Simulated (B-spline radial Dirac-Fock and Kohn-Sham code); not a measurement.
**EELS cross sections of the Cn M2 (3p1/2) edge**

System: neutral copernicium, 1s2 2s2 2p6 3s2 3p6 3d10 4s2 4p6 4d10 4f14 5s2 5p6 5d10 5f14 6s2 6p6 6d10 7s2 (predicted ground configuration). These are calculated numbers from a radial atomic solver; the model is the first Born approximation with generalised oscillator strengths from a Dirac-Hartree-Slater potential (longitudinal and transverse terms; continuum final states only, so no white lines or fine structure). The edge is taken at 10038.6 eV (orbital energy of the model).

Edge shape dσ/dE in barn per eV:

```tsv
E − edge (eV)	80 kV, 20 mrad	100 kV, 5 mrad	120 kV, 10 mrad
1	0.000234	1.98e-05	9.73e-05
3	0.000267	2.28e-05	0.000112
6	0.000306	2.63e-05	0.000130
10	0.000353	3.02e-05	0.000149
15	0.000414	3.50e-05	0.000172
20	0.000468	3.91e-05	0.000191
30	0.000513	4.23e-05	0.000205
40	0.000520	4.28e-05	0.000207
50	0.000521	4.28e-05	0.000207
65	0.000523	4.28e-05	0.000207
80	0.000524	4.28e-05	0.000207
100	0.000522	4.26e-05	0.000206
125	0.000517	4.23e-05	0.000204
150	0.000512	4.18e-05	0.000202
200	0.000502	4.10e-05	0.000198
250	0.000492	4.02e-05	0.000195
300	0.000482	3.94e-05	0.000191
```

For the first setting the maximum lies 80 eV above the edge. The intensity 300 eV above the edge is 92 % of the maximum.
